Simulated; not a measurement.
Born–Oppenheimer molecular dynamics of CH8AsB (11 atoms, charge 0, multiplicity 1). It starts at the highest image of a converged band, a first-order saddle point between two minima.

Theory: UKS BLYP/def2-SVP.

```json
{
  "ensemble": "NVE (velocity Verlet)",
  "time step": "0.5 fs",
  "steps asked": "200",
  "starting velocities drawn for": "100 K",
  "seed": "8368"
}
```

Frames 0.5 fs apart, positions in Å, forces in eV/Å.

Velocities at 75.0 fs (Å/ps):

```
B 12.69 -8.13 2.69
C 12.83 -9.40 6.67
H 17.08 -6.03 13.38
H 13.31 -14.78 19.72
H -13.71 2.85 -19.06
As -4.19 2.72 -1.99
H 12.68 -5.81 18.42
H -2.39 4.45 -7.66
H 7.32 1.65 -0.03
H -13.30 -4.27 9.39
H 1.77 18.80 5.36
```

```xyz
11
Properties=species:S:1:pos:R:3:forces:R:3 time_fs=75.0 energy_less_start_eV=-0.479 T=512
B 0.875 -0.630 -0.520 -0.12 1.20 -1.19
C 1.209 -0.805 0.945 0.57 -0.97 1.08
H 1.308 0.365 -1.120 -0.03 -0.52 0.02
H 0.255 -1.456 -1.119 -0.09 -0.37 -0.36
H -0.855 0.398 0.081 -0.39 0.29 -0.73
As -1.658 1.113 -1.124 0.19 -0.14 0.96
H 2.182 -1.384 0.919 -0.28 -0.03 -0.02
H 0.480 -1.447 1.492 0.27 0.18 0.15
H 1.481 0.105 1.485 -0.11 0.40 0.38
H -1.479 2.446 -0.355 0.11 0.09 -0.17
H -2.952 0.913 -0.296 -0.11 -0.13 -0.12
11
Properties=species:S:1:pos:R:3:forces:R:3 time_fs=75.5 energy_less_start_eV=-0.488 T=519
B 0.881 -0.634 -0.518 -0.06 1.17 -1.07
C 1.216 -0.810 0.949 0.57 -0.78 1.01
H 1.316 0.361 -1.113 -0.05 -0.51 -0.02
H 0.262 -1.464 -1.110 -0.11 -0.38 -0.41
H -0.862 0.400 0.071 -0.33 0.24 -0.64
As -1.660 1.114 -1.125 0.14 -0.08 0.88
H 2.188 -1.387 0.928 -0.27 -0.05 -0.01
H 0.479 -1.444 1.488 0.24 0.12 0.21
H 1.485 0.106 1.485 -0.13 0.31 0.35
H -1.486 2.444 -0.350 0.14 0.11 -0.18
H -2.951 0.922 -0.293 -0.14 -0.16 -0.12
11
Properties=species:S:1:pos:R:3:forces:R:3 time_fs=76.0 energy_less_start_eV=-0.497 T=527
B 0.888 -0.638 -0.517 -0.02 1.09 -0.94
C 1.222 -0.815 0.952 0.57 -0.55 0.94
H 1.324 0.356 -1.107 -0.05 -0.47 -0.07
H 0.268 -1.473 -1.101 -0.12 -0.36 -0.43
H -0.871 0.402 0.059 -0.26 0.18 -0.53
As -1.662 1.115 -1.126 0.07 -0.01 0.78
H 2.193 -1.390 0.937 -0.24 -0.08 -0.01
H 0.479 -1.442 1.485 0.20 0.06 0.28
H 1.488 0.108 1.486 -0.16 0.20 0.29
H -1.492 2.442 -0.346 0.16 0.12 -0.18
H -2.951 0.931 -0.291 -0.16 -0.18 -0.13
11
Properties=species:S:1:pos:R:3:forces:R:3 time_fs=76.5 energy_less_start_eV=-0.506 T=535
B 0.894 -0.641 -0.517 0.01 0.97 -0.81
C 1.229 -0.820 0.956 0.55 -0.29 0.86
H 1.333 0.350 -1.100 -0.05 -0.41 -0.13
H 0.274 -1.482 -1.094 -0.11 -0.32 -0.44
H -0.879 0.405 0.046 -0.17 0.10 -0.40
As -1.664 1.117 -1.127 -0.01 0.07 0.66
H 2.198 -1.393 0.946 -0.20 -0.12 0.00
H 0.479 -1.439 1.483 0.15 -0.01 0.34
H 1.491 0.111 1.488 -0.18 0.07 0.23
H -1.498 2.441 -0.343 0.19 0.14 -0.19
H -2.951 0.939 -0.289 -0.18 -0.21 -0.13
11
Properties=species:S:1:pos:R:3:forces:R:3 time_fs=77.0 energy_less_start_eV=-0.512 T=540
B 0.900 -0.644 -0.516 0.01 0.81 -0.68
C 1.236 -0.826 0.960 0.52 -0.03 0.78
H 1.341 0.344 -1.094 -0.04 -0.34 -0.20
H 0.280 -1.493 -1.087 -0.09 -0.25 -0.43
H -0.888 0.408 0.032 -0.06 0.01 -0.25
As -1.666 1.118 -1.128 -0.11 0.16 0.53
H 2.203 -1.396 0.955 -0.14 -0.15 0.01
H 0.480 -1.436 1.481 0.10 -0.07 0.40
H 1.493 0.113 1.491 -0.21 -0.06 0.17
H -1.503 2.440 -0.340 0.21 0.15 -0.19
H -2.951 0.947 -0.287 -0.20 -0.23 -0.13
11
Properties=species:S:1:pos:R:3:forces:R:3 time_fs=77.5 energy_less_start_eV=-0.515 T=543
B 0.907 -0.647 -0.516 -0.01 0.61 -0.54
C 1.243 -0.831 0.964 0.47 0.22 0.70
H 1.349 0.336 -1.089 -0.02 -0.25 -0.27
H 0.285 -1.504 -1.082 -0.05 -0.17 -0.41
H -0.898 0.411 0.017 0.05 -0.09 -0.09
As -1.669 1.119 -1.129 -0.22 0.26 0.37
H 2.207 -1.400 0.965 -0.08 -0.19 0.02
H 0.480 -1.433 1.480 0.06 -0.12 0.44
H 1.495 0.116 1.494 -0.22 -0.19 0.10
H -1.508 2.439 -0.337 0.23 0.16 -0.20
H -2.952 0.955 -0.286 -0.21 -0.25 -0.13
11
Properties=species:S:1:pos:R:3:forces:R:3 time_fs=78.0 energy_less_start_eV=-0.514 T=542
B 0.913 -0.650 -0.515 -0.04 0.38 -0.41
C 1.250 -0.836 0.969 0.40 0.45 0.62
H 1.357 0.327 -1.083 0.00 -0.15 -0.34
H 0.291 -1.515 -1.078 -0.01 -0.07 -0.38
H -0.907 0.414 0.002 0.17 -0.19 0.09
As -1.671 1.121 -1.129 -0.34 0.38 0.21
H 2.210 -1.405 0.974 -0.02 -0.23 0.03
H 0.481 -1.431 1.481 0.03 -0.17 0.47
H 1.496 0.118 1.497 -0.22 -0.30 0.05
H -1.512 2.438 -0.335 0.24 0.16 -0.20
H -2.954 0.961 -0.285 -0.22 -0.26 -0.14
11
Properties=species:S:1:pos:R:3:forces:R:3 time_fs=78.5 energy_less_start_eV=-0.508 T=537
B 0.919 -0.653 -0.515 -0.07 0.14 -0.28
C 1.257 -0.841 0.973 0.30 0.64 0.54
H 1.365 0.319 -1.079 0.03 -0.04 -0.41
H 0.296 -1.527 -1.074 0.04 0.03 -0.34
H -0.916 0.416 -0.013 0.29 -0.30 0.27
As -1.673 1.122 -1.130 -0.47 0.49 0.04
H 2.214 -1.410 0.983 0.04 -0.26 0.04
H 0.482 -1.429 1.482 0.02 -0.20 0.48
H 1.497 0.119 1.500 -0.22 -0.40 0.00
H -1.516 2.438 -0.333 0.26 0.16 -0.20
H -2.956 0.968 -0.284 -0.22 -0.27 -0.15
11
Properties=species:S:1:pos:R:3:forces:R:3 time_fs=79.0 energy_less_start_eV=-0.500 T=530
B 0.926 -0.656 -0.515 -0.11 -0.10 -0.15
C 1.264 -0.846 0.978 0.19 0.78 0.46
H 1.373 0.310 -1.076 0.05 0.06 -0.48
H 0.302 -1.538 -1.072 0.09 0.13 -0.29
H -0.924 0.418 -0.027 0.41 -0.41 0.44
As -1.675 1.123 -1.131 -0.60 0.61 -0.12
H 2.218 -1.415 0.992 0.09 -0.28 0.05
H 0.483 -1.427 1.485 0.02 -0.21 0.48
H 1.498 0.120 1.504 -0.20 -0.46 -0.03
H -1.519 2.439 -0.332 0.27 0.16 -0.21
H -2.958 0.973 -0.284 -0.21 -0.28 -0.15
11
Properties=species:S:1:pos:R:3:forces:R:3 time_fs=79.5 energy_less_start_eV=-0.490 T=522
B 0.932 -0.659 -0.515 -0.15 -0.33 -0.03
C 1.271 -0.850 0.982 0.06 0.86 0.38
H 1.381 0.301 -1.074 0.07 0.16 -0.53
H 0.307 -1.549 -1.070 0.14 0.23 -0.25
H -0.931 0.418 -0.040 0.52 -0.51 0.60
As -1.677 1.125 -1.132 -0.72 0.72 -0.26
H 2.222 -1.421 1.002 0.13 -0.29 0.06
H 0.484 -1.426 1.489 0.04 -0.21 0.46
H 1.497 0.119 1.507 -0.18 -0.50 -0.05
H -1.522 2.439 -0.331 0.28 0.16 -0.21
H -2.961 0.978 -0.284 -0.20 -0.29 -0.16
11
Properties=species:S:1:pos:R:3:forces:R:3 time_fs=80.0 energy_less_start_eV=-0.482 T=515
B 0.938 -0.661 -0.515 -0.18 -0.54 0.08
C 1.278 -0.855 0.987 -0.08 0.89 0.30
H 1.390 0.293 -1.073 0.09 0.24 -0.57
H 0.313 -1.560 -1.069 0.18 0.33 -0.21
H -0.937 0.418 -0.052 0.61 -0.59 0.73
As -1.679 1.126 -1.133 -0.83 0.81 -0.39
H 2.226 -1.428 1.012 0.15 -0.29 0.06
H 0.486 -1.426 1.494 0.08 -0.20 0.42
H 1.497 0.117 1.510 -0.14 -0.50 -0.05
H -1.524 2.441 -0.331 0.29 0.15 -0.21
H -2.965 0.982 -0.284 -0.18 -0.30 -0.17
11
Properties=species:S:1:pos:R:3:forces:R:3 time_fs=80.5 energy_less_start_eV=-0.477 T=511
B 0.944 -0.664 -0.515 -0.19 -0.71 0.17
C 1.285 -0.859 0.992 -0.21 0.87 0.23
H 1.398 0.285 -1.074 0.10 0.29 -0.60
H 0.320 -1.570 -1.068 0.22 0.41 -0.17
H -0.941 0.416 -0.061 0.67 -0.65 0.82
As -1.681 1.128 -1.134 -0.91 0.88 -0.47
H 2.231 -1.436 1.021 0.15 -0.27 0.07
H 0.487 -1.426 1.500 0.13 -0.18 0.37
H 1.496 0.114 1.513 -0.09 -0.47 -0.04
H -1.525 2.442 -0.331 0.30 0.13 -0.21
H -2.968 0.986 -0.285 -0.16 -0.30 -0.18
```

Of the whole run (100 fs, mean temperature of the second half 503 K): The conserved energy stayed within 0.049 meV per atom of its start (net change 0.0055 meV per atom), so the integration is sound. The system heated up, since it started high on the potential surface and ran downhill. A run of 0.1 ps of so small a system gives no equilibrium averages. The orbitals stay closed-shell, which can raise the energy where a bond breaks towards radicals; this wasn't checked here.

Time of the run: 7.5 min on 4 threads of Arm Neoverse N1, on a shared host, peak memory 0.2 GiB.
